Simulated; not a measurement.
Reactions of CdH$_{3}$NS (`[NH2][Cd][SH]`).

Program: an electronic-structure code. Geometries: PBE0-D4/def2-TZVP. ΔE: electronic, gas phase. CCSD(T)/CBS adds triple-zeta CCSD(T) − MP2 to the extrapolated MP2 energy (def2 sets, frozen cores). This one scheme is used for every species. def2 core potentials past Kr. For Br, Cd, Hf, Mg, Ti outer-core shells are correlated without core-valence functions, which leaves a few kJ/mol of doubt a bond. Scalar relativity is left out up to krypton. One conformer a species, not always the lowest.

```csv
reaction,MP2/CBS(def2) (kJ/mol),CCSD(T)/CBS(def2) (kJ/mol)
`[NH2][Cd][SH]` + `C[CH](C)[Al]([CH3])[Br]` → `C[CH](C)[Cd][NH2]` + `[CH3][Al]([SH])[Br]`,-11,-5
`[NH2][Cd][SH]` + `[OH][Hf]([F])([F])[SH]` → `[NH2][Cd][OH]` + `[F][Hf]([F])([SH])[SH]`,131,130
`[NH2][Cd][SH]` + HCl → `[NH2][Cd][Cl]` + H₂S,-27,-31
`[NH2][Cd][SH]` + `BC(=C)Br` → `[NH2][Cd][Br]` + `BC(=C)S`,-63,-66
`[NH2][Cd][SH]` + `[NH2][Mg][F]` → `[F][Cd][SH]` + `[NH2][Mg][NH2]`,85,75
`[NH2][Cd][SH]` + `N=C(F)Cl` → `[SH][Cd][Cl]` + `N=C(N)F`,-185,-188
`[NH2][Cd][SH]` + `[SiH3]OC1CO1` → `[NH2][Cd][O][SiH3]` + `SC1CO1`,54,57
`[NH2][Cd][SH]` + `CN(C)[SiH2]S` → `C[N](C)[Cd][SH]` + `N[SiH2]S`,22,22
`[NH2][Cd][SH]` + `[CH3][Ti]([Cl])([Cl])[Cl]` → `[CH3][Cd][NH2]` + `[SH][Ti]([Cl])([Cl])[Cl]`,-16,1
`[NH2][Cd][SH]` + CH₄ → `[CH3][Cd][NH2]` + H₂S,115,116
```

Largest T1 diagnostic: 0.026, for `[SH][Ti]([Cl])([Cl])[Cl]`, so its coupled-cluster energy is less sure.

Wall-clock times of runs on species here (2 to 16 atoms): PBE0-D4/def2-TZVP relaxation (29 runs), 0.6 to 79 s each on 2 to 4 threads, plus one NVIDIA H100 GPU for 3 of the runs; PBE0-D4/def2-TZVP vibrational analysis (25 runs), 1.5 s to 3.7 min each on 2 to 4 threads, plus one NVIDIA H100 GPU for one of the runs. They ran on various AMD EPYC, Arm Neoverse and Intel Xeon processors (where recorded). Some hosts and some GPUs were shared, and the program was a development build.
